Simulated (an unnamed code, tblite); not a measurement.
Cost and result up the ladder for GaH2(nPr) (C₃H₉Ga) (13 atoms). Charge 0, multiplicity 1. Geometry: PBE0-D4/def2-SVP.

```xyz
13

Ga   -2.037   -1.235    0.310
H    -2.215   -2.167    1.570
H    -3.327   -0.669   -0.400
C    -0.236   -0.725   -0.330
C     0.239    0.608    0.262
C     1.622    1.024   -0.224
H    -0.253   -0.653   -1.432
H     0.483   -1.522   -0.074
H     0.252    0.548    1.365
H    -0.482    1.408    0.017
H     1.637    1.137   -1.320
H     1.939    1.982    0.217
H     2.377    0.266    0.039
```

The unnamed code on 4 threads of Arm Neoverse V2 on a shared host; xTB runs through tblite. Times are rough, summed over both states, and most runs start from the orbitals of an earlier one. PBE0-D4/def2-TZVP serves as the yardstick here, not as an exact answer. The other state is a triplet.

The xTB rows come from tblite.

Run but left out: PBE-D4/def2-TZVP (triplet: an occupied level 0.03 eV above an empty one).

xTB has no spin-polarisation term.

```tsv
level	functions	wall time
GFN2-xTB	30	-
GFN1-xTB	39	-
PBE0-D4/def2-TZVP	195	9.4 s
r2SCAN-D4/def2-TZVP	195	11 s
```

Question: Estimate what each level gives for the vertical triplet (eV).

Answer: 
```tsv
level	vertical triplet (eV)	difference from PBE0-D4/def2-TZVP (eV)
GFN2-xTB	5.22	0.88
GFN1-xTB	6.37	2.04
PBE0-D4/def2-TZVP	4.34	0.00
r2SCAN-D4/def2-TZVP	4.09	-0.25
```
